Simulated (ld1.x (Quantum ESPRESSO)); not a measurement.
Logarithmic derivatives: cerium (Ce), ultrasoft

```json
{
 "Element": "cerium",
 "Generator": "ld1.x (Quantum ESPRESSO) 7.5",
 "Type": "ultrasoft",
 "Functional": "LDA (PZ)",
 "Relativity": "scalar-relativistic",
 "Frozen core": "[Kr] 4d10",
 "Valence charge": "12",
 "Reference configuration": "4f1 5s2 5p6 5d1 6s1.75 6p0.25",
 "Partial waves": "5s (bound): rcut 1.95, rcutus 2.45 bohr; 6s (bound): rcut 1.95, rcutus 2.45 bohr; 5p (bound): rcut 2.40, rcutus 2.95 bohr; 6p (bound): rcut 2.40, rcutus 2.95 bohr; 5d (bound): rcut 2.00, rcutus 2.80 bohr; 5d channel at 0.8 Ry: rcut 2.00, rcutus 2.80 bohr; 4f (bound): rcut 0.85, rcutus 1.05 bohr; 4f channel at 2.71 Ry: rcut 0.85, rcutus 1.05 bohr",
 "Local potential": "all-electron potential smoothed inside 0.95 bohr (lloc = -1)",
 "Core correction": "Bessel-smoothed model core, default radius (core density twice the valence density)",
 "Augmentation charge": "PSQ, radius 0.95 bohr"
}
```

The phase is arctan(r·u′/u) with u = r·R(r), unwrapped; energies in Ry, scanned from -5 to 5 Ry. A pole is an energy at which the radial function vanishes at the test radius. The pseudo phase is shifted by a multiple of π to meet the all-electron one at the reference energy, and phase errors are pseudo minus all-electron; the curves can meet again beyond the range given. Levels narrower than the energy grid can be missing from the lists of poles. Where the grid stepped over a known ghost or core level, its pole and its step of π were put in at the level’s energy.

```json
{"channel": "s", "radius (bohr)": "3.19", "reference energy (Ry)": "-0.30", "poles, all-electron": "-2.96, 2.17", "poles, pseudo": "-2.96, 2.25", "unbroken range about the reference energy with phases within 0.05 rad": "below 4.1", "phase error 1 Ry above the reference energy (rad)": "+0.004"}
{"channel": "p", "radius (bohr)": "3.19", "reference energy (Ry)": "-0.11", "poles, all-electron": "-1.58, 3.28", "poles, pseudo": "-1.58", "unbroken range about the reference energy with phases within 0.05 rad": "-1.8 to 0.3", "phase error 1 Ry above the reference energy (rad)": "+0.584"}
{"channel": "d", "radius (bohr)": "3.19", "reference energy (Ry)": "-0.25", "poles, all-electron": "0.41", "poles, pseudo": "-3.96, 0.41", "unbroken range about the reference energy with phases within 0.05 rad": "above -4.0", "phase error 1 Ry above the reference energy (rad)": "-0.000"}
{"channel": "f", "radius (bohr)": "3.19", "reference energy (Ry)": "-0.43", "poles, all-electron": "-0.40, 2.83", "poles, pseudo": "-0.40, 2.83", "unbroken range about the reference energy with phases within 0.05 rad": "the whole range", "phase error 1 Ry above the reference energy (rad)": "+0.000"}
```

Note: ghost state, extra bound levels that the all-electron valence spectrum of the same l lacks: d at -53.9 eV (s, p not tested). A true bound ghost makes a file unfit for plane-wave use. Its overlap operator is not positive definite in a basis up to 400 Ry (lowest eigenvalue s -0.02, p -0.81), so the file is unfit for use: the generalised eigenproblem breaks down once the basis is large enough, and its test numbers describe a broken file.

Phases in the d channel:

```json
{"E (Ry)": "-5.00", "all-electron": "1.426", "pseudo": "4.567"}
{"E (Ry)": "-4.48", "all-electron": "1.417", "pseudo": "4.558"}
{"E (Ry)": "-3.96", "all-electron": "1.406", "pseudo": "4.548"}
{"E (Ry)": "-3.44", "all-electron": "1.392", "pseudo": "1.392"}
{"E (Ry)": "-2.92", "all-electron": "1.374", "pseudo": "1.374"}
{"E (Ry)": "-2.40", "all-electron": "1.349", "pseudo": "1.349"}
{"E (Ry)": "-1.88", "all-electron": "1.311", "pseudo": "1.311"}
{"E (Ry)": "-1.36", "all-electron": "1.240", "pseudo": "1.240"}
{"E (Ry)": "-0.84", "all-electron": "1.044", "pseudo": "1.044"}
{"E (Ry)": "-0.32", "all-electron": "-0.453", "pseudo": "-0.453"}
{"E (Ry)": "0.20", "all-electron": "-1.481", "pseudo": "-1.481"}
{"E (Ry)": "0.72", "all-electron": "-1.660", "pseudo": "-1.661"}
{"E (Ry)": "1.24", "all-electron": "-1.780", "pseudo": "-1.781"}
{"E (Ry)": "1.76", "all-electron": "-1.959", "pseudo": "-1.962"}
{"E (Ry)": "2.28", "all-electron": "-2.532", "pseudo": "-2.548"}
{"E (Ry)": "2.80", "all-electron": "-3.989", "pseudo": "-3.999"}
{"E (Ry)": "3.32", "all-electron": "-4.430", "pseudo": "-4.431"}
{"E (Ry)": "3.84", "all-electron": "-4.569", "pseudo": "-4.568"}
{"E (Ry)": "4.36", "all-electron": "-4.640", "pseudo": "-4.637"}
{"E (Ry)": "4.88", "all-electron": "-4.686", "pseudo": "-4.683"}
```

Time and hardware: the calculation behind this took 1.9 s of wall time on one thread (processor not recorded).
